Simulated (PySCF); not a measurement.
Si(vinyl)(SiH3)3, C₂H₁₂Si₄.
InChI=1S/C2H12Si4/c1-2-6(3,4)5/h2H,1H2,3-5H3

The closed-shell ground state was solved at several levels (PySCF, density fitting, gas phase, non-relativistic). The structure is a single PBE0-D3(BJ)/def2-SVP conformer in the gas phase; no vibrational or solvent corrections.

| level | basis functions | total energy (Eh) | HOMO (eV) | LUMO (eV) | gap (eV) | dipole (D) |
| --- | --- | --- | --- | --- | --- | --- |
| CAM-B3LYP/def2-SVPD | 232 | -1240.9096 | -8.59 | 0.18 | 8.77 | 0.90 |
| B3LYP/pcSseg-1 | 190 | -1241.4158 | -7.23 | -1.05 | 6.18 | 0.91 |

Q: What might PBE0/pcSseg-1 (190 basis functions) give for the same quantities?

A: Total energy -1240.7231 Eh, HOMO -7.44 eV, LUMO -0.88 eV, gap 6.56 eV, dipole 0.90 D.

Q: Over all these levels, which gives the widest orbital gap and which the narrowest?

A: CAM-B3LYP/def2-SVPD (range-separated hybrid) has the widest, 8.77 eV, and B3LYP/pcSseg-1 (global hybrid, 20 % exact exchange) the narrowest, 6.18 eV. Functional and basis both differ between the two, so the spread mixes both effects.

Q: How far do the dipole and the HOMO energy spread over the levels?

A: The dipole runs from 0.90 to 0.91 D (mean 0.90 D) and the HOMO from -8.59 to -7.23 eV.

Wall times with 18 atoms in the input: B3LYP/pcSseg-1 NMR shielding, 21 s; PBE0/pcSseg-1 NMR shielding, 29 s; TDDFT CAM-B3LYP/def2-SVPD, 2 min. They ran on one thread of Intel Xeon 6975P-C. This isn't a like-for-like benchmark. The hosts were shared with other jobs, which can slow a run.
